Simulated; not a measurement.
Species: Tc XII. Configuration: [Ar] 3d10 4p2 4f2 (not the ground configuration).

Calculated with a radial shooting solver on a logarithmic mesh with Libxc functionals: scalar-relativistic Kohn-Sham, SCAN, spin-unpolarised, spherical densities, finite nucleus; meta-GGA in the generalised Kohn-Sham scheme; Fermi nuclear charge, rms radius 4.4112 fm.

Energy parts (eV):
| part | energy |
|---|---|
| total | -115325.296 |
| kinetic | 119119.691 |
| electron-nucleus | -270691.465 |
| Hartree | 39543.709 |
| exchange-correlation | -3297.231 |

Orbitals (lengths in bohr, moments of r in powers of bohr; <r^-3> diverges for s and p1/2):
orbital  occ.  eigenvalue (eV)     <r^2>  <r^-3>
1s          2        -21151.59  0.001587       -
2s          2        -3229.549   0.02630       -
2p          6        -2912.400   0.02073    2774
3s          2        -749.1282    0.1936       -
3p          6        -643.5708    0.1968   478.3
3d         10        -474.3311    0.1830   64.54
4p          2        -230.5055     1.138   100.2
4f          2        -129.7497     1.745   1.470

The highest occupied level is 4f at -129.75 eV. The density falls to 0.001 e/bohr^3 at r = 2.52 bohr. The electron density at the nucleus is 1.019e+05 e/bohr^3 (large components only). Summed over all electrons, <r^2> = 9.345 bohr^2, which gives a Langevin (diamagnetic) susceptibility term of -7.4 x 10^-6 cm^3/mol.

Empty levels of this run are not shown, since the potential may be unsettled where no density lies.

Run time: the calculation behind this took 0.13 s of wall time on one thread (processor not recorded).
